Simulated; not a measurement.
Reactions of `C=CC(F)S`.

Calculated with an electronic-structure code (gas phase, PBE0-D4/def2-TZVP geometries, no zero-point term in ΔE). CCSD(T)/CBS is the MP2 limit (def2-TZVPP, def2-QZVPP) plus CCSD(T) − MP2 in def2-TZVPP, frozen cores. This one scheme is used for every species. DFT in def2-TZVPP. For Se outer-core shells are correlated without core-valence functions, which leaves a few kJ/mol of doubt a bond. Scalar relativity is left out up to krypton. One conformer a species, not always the lowest.

```
                                                       reaction  ωB97X-V (kJ/mol)
                            `C=CC(F)S` + NH₃ → `NC(F)S` + `C=C`                24
                       `C=CC(F)S` + H₂Se → `FC(S)[SeH]` + `C=C`                38
                `C=CC(F)S` + `BN[SiH3]` → `BN[SiH2]C=C` + `FCS`               -22
`C=CC(F)S` + `[SiH3]N[SiH2]Cl` → `C=CN([SiH3])[SiH2]Cl` + `FCS`                36
                            `C=CC(F)S` + H₂O → `C=CC(O)F` + H₂S                -7
```

Q: Give the CCSD(T)/CBS values in the same order. (Best estimate.)

A: the program gave: 30, 34, -25, 39, 4 kJ/mol.

Largest T1 diagnostic: 0.012, for `BN[SiH3]`.

Wall-clock times of runs on species here: PBE0-D4/def2-TZVP vibrational analysis (11 runs), 0.8 s to 5 min each. They ran on 2 to 4 threads of various AMD EPYC, Arm Neoverse and Intel Xeon processors (where recorded). Some shared hosts; development build.
